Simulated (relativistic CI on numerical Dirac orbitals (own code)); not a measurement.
Slater and spin-orbit integrals, Cf

Computed by Dirac-Coulomb-Breit CI, KLI orbitals optimised for each configuration, a model potential for QED, valence Slater integrals scaled by 0.85, P86 correlation energy added to each configuration (own radial code, finite nucleus).

Slater integrals F^k, G^k are unscaled and averaged over j, outside the closed core [Rn]; ζ comes from projecting the Hamiltonian with its Breit term on Σ l·s of the shell.

- 5f10 7s2: F^2(5f,5f) = 81555, F^4(5f,5f) = 52779, F^6(5f,5f) = 38594, ζ(5f) = 3428.8 cm⁻¹; <r>(5f) = 1.21, <r^2>(5f) = 1.864 (bohr units).
- 5f10 7s 7p: F^2(5f,5f) = 81989, F^4(5f,5f) = 53081, F^6(5f,5f) = 38820, ζ(5f) = 3412, G^3(5f,7s) = 3396.7, F^2(5f,7p) = 4805.1, G^2(5f,7p) = 1135.2, G^4(5f,7p) = 980.27, G^1(7s,7p) = 18926, ζ(7p) = 2523.5 cm⁻¹; <r>(5f) = 1.203, <r^2>(5f) = 1.823, <r>(7s) = 3.943, <r^2>(7s) = 17.77, <r>(7p) = 6.189, <r^2>(7p) = 44.11 (bohr units).
- 5f9 7s2 7p: F^2(5f,5f) = 86481, F^4(5f,5f) = 56309, F^6(5f,5f) = 41288, ζ(5f) = 3603, F^2(5f,7p) = 5939, G^2(5f,7p) = 1381.1, G^4(5f,7p) = 1217.9, ζ(7p) = 4307.1 cm⁻¹; <r>(5f) = 1.146, <r^2>(5f) = 1.61, <r>(7p) = 5.497, <r^2>(7p) = 34.66 (bohr units).

Correlation outside the listed configurations is missing or only estimated: errors of thousands of cm⁻¹ between configurations and terms are usual at this charge. Rates and lifetimes follow the computed energies and can be off by large factors. The fine structure of a lone outer electron comes out too small, for d and f at times inverted, and misplaced configurations move strength between like terms.

Averages of the first 7 configurations, taken without configuration mixing, which lowers the lowest level and can move excited configurations by several eV; other configurations of the list can lie among them:

```json
{"Configuration": "5f10 7s2", "Parity": "even", "States": "1001", "Average energy above the lowest level (eV)": "5.3"}
{"Configuration": "5f10 7s 7p", "Parity": "odd", "States": "12012", "Average energy above the lowest level (eV)": "7.6"}
{"Configuration": "5f9 7s2 7p", "Parity": "even", "States": "12012", "Average energy above the lowest level (eV)": "8.8"}
{"Configuration": "5f11 7s", "Parity": "odd", "States": "728", "Average energy above the lowest level (eV)": "9.2"}
{"Configuration": "5f12", "Parity": "even", "States": "91", "Average energy above the lowest level (eV)": "16.4"}
{"Configuration": "5f10 8s2", "Parity": "even", "States": "1001", "Average energy above the lowest level (eV)": "14.7"}
{"Configuration": "5f11 8s", "Parity": "odd", "States": "728", "Average energy above the lowest level (eV)": "11.9"}
```

The calculation behind this took 3.9 s of wall time on one thread (processor not recorded).
